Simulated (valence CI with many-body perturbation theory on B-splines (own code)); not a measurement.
# Level structure of Fl X

Calculated by valence CI with perturbative core correlation (CI+MBPT): five valence electrons over a frozen Dirac-Fock core [Rn] 5f14, radial functions for each j: 7 s, 7 p, 8 d, 6 f, 4 g, 1 h, with the one-electron correlation potential Σ1, the two-electron term Σ2, the three-electron term Σ3, Breit, model QED; selected CI, second order for the rest, scaled by the run's own slope (own B-spline code, finite nucleus).

No measured spectrum was set against this ion. As an estimate, terms of the open shell hold to 2 to 4 % of their energy, and close levels can change places. Among the levels kept, up to 740 cm⁻¹ of a level comes from second order outside the variational space, and about a tenth of that is noise between levels of different J, which matters for small intervals. Only levels of the ground parity were solved; by the run's estimate the other parity begins above the list, which can be wrong where configurations are misplaced. The start configuration was taken from a lighter ion of the sequence.

Levels 1 to 33 of 33, with energies above the lowest level, (6d3/2^4 6d5/2) J=5/2. "Leading %" is the weight of the configuration and term that name the level; weights of strongly mixed levels are sums over their largest components and can fall short, so below about 35 % the name and the second component can differ from the true leading terms, or belong to a minority configuration. In the jj column 3d3/2^4 stands for four electrons in 3d with j = 3/2. Lifetimes count E1, E2, E3, M1 and M2 decay at the calculated energies, and are blank where another channel may lead or the interval is too uncertain; long ones can be off by a factor of two.

```
No.  Configuration  Term     J  E (cm⁻¹)  Leading %  Second component  Lifetime               Leading jj
  1            6d5    4P   5/2       0.0         28       20 % 6d5 2D               6d3/2^4 6d5/2 (90 %)
  2            6d5    6S   5/2     32212         38       23 % 6d5 2F    790 μs   6d3/2^3 6d5/2^2 (85 %)
  3            6d5    4G   7/2     44853         35       22 % 6d5 4D   1.34 ms   6d3/2^3 6d5/2^2 (97 %)
  4            6d5    4D   3/2     45824         42       30 % 6d5 4P    561 μs   6d3/2^3 6d5/2^2 (96 %)
  5            6d5    2H  11/2     48431         40       38 % 6d5 4G             6d3/2^3 6d5/2^2 (97 %)
  6            6d5    4G   9/2     51716         34       27 % 6d5 2G    147 ms   6d3/2^3 6d5/2^2 (94 %)
  7            6d5    4D   5/2     53156         33       26 % 6d5 2D   7.06 ms   6d3/2^3 6d5/2^2 (88 %)
  8            6d5    4P   1/2     54420         44       25 % 6d5 2S   58.1 ms   6d3/2^3 6d5/2^2 (83 %)
  9            6d5    2F   7/2     59438         38       31 % 6d5 2G   22.9 ms   6d3/2^3 6d5/2^2 (94 %)
 10            6d5    2D   3/2     72050         56       23 % 6d5 4F   2.95 ms   6d3/2^3 6d5/2^2 (79 %)
 11            6d5    2D   5/2     76980         30       27 % 6d5 6S    296 μs   6d3/2^2 6d5/2^3 (83 %)
 12            6d5    4D   7/2     84665         51       38 % 6d5 4G    584 μs   6d3/2^2 6d5/2^3 (96 %)
 13            6d5    2I  11/2     87590         51       46 % 6d5 4G    834 μs   6d3/2^2 6d5/2^3 (97 %)
 14            6d5    4G   9/2     88354         56       37 % 6d5 2G    866 μs   6d3/2^2 6d5/2^3 (93 %)
 15            6d5    4D   1/2     89062         73       14 % 6d5 2S    478 μs   6d3/2^2 6d5/2^3 (92 %)
 16            6d5    4P   3/2     92638         50       34 % 6d5 4F    288 μs   6d3/2^2 6d5/2^3 (94 %)
 17            6d5    2F   5/2     93447         42       26 % 6d5 4D    561 μs   6d3/2^2 6d5/2^3 (92 %)
 18            6d5    2I  13/2     94217         99                     3.81 ms   6d3/2^2 6d5/2^3 (99 %)
 19            6d5    2G   7/2    101330         56       36 % 6d5 2F   1.53 ms   6d3/2^2 6d5/2^3 (96 %)
 20            6d5    2H   9/2    101510         51       47 % 6d5 4F    394 μs   6d3/2^2 6d5/2^3 (98 %)
 21            6d5    4F   5/2    102980         63       23 % 6d5 2D    418 μs   6d3/2^2 6d5/2^3 (95 %)
 22         6d4.7s    4P   1/2    104370         44    29 % 6d4.7s 6D    325 μs        6d3/2^4 7s (84 %)
 23            6d5    2D   3/2    105410         86        6 % 6d5 4D    925 μs   6d3/2^2 6d5/2^3 (78 %)
 24            6d5    4P   1/2    108860         34       32 % 6d5 2P    485 μs   6d3/2^2 6d5/2^3 (72 %)
 25            6d5    2G   7/2    110040         44       33 % 6d5 2F    723 μs   6d3/2^2 6d5/2^3 (91 %)
 26            6d5    2G   9/2    118690         74       13 % 6d5 2H   1.14 ms   6d3/2^2 6d5/2^3 (92 %)
 27            6d5    4P   5/2    129040         30       18 % 6d5 2D    202 μs     6d3/2 6d5/2^4 (70 %)
 28            6d5    2P   3/2    130500         66       25 % 6d5 2D    742 μs   6d3/2^2 6d5/2^3 (88 %)
 29            6d5    2D   5/2    135030         52       27 % 6d5 2F    307 μs   6d3/2^2 6d5/2^3 (62 %)
 30         6d4.7s    6D   3/2    135070         61    27 % 6d4.7s 4P    266 μs  6d3/2^3 6d5/2 7s (87 %)
 31            6d5    2F   7/2    138870         31       28 % 6d5 4F    245 μs     6d3/2 6d5/2^4 (96 %)
 32            6d5    2D   3/2    140810         27       27 % 6d5 4D    203 μs     6d3/2 6d5/2^4 (89 %)
 33            6d5    2H  11/2    143020         57       26 % 6d5 2I    293 μs     6d3/2 6d5/2^4 (97 %)
```

The ionisation energy to 6d4 3P_0 of the next ion comes out as 137.59 eV. All 33 levels together are meant to be complete up to 144310 cm⁻¹.

The run behind this took 4.5 min of wall time on one thread of Arm Neoverse V2. The host was shared, so the time is rough.
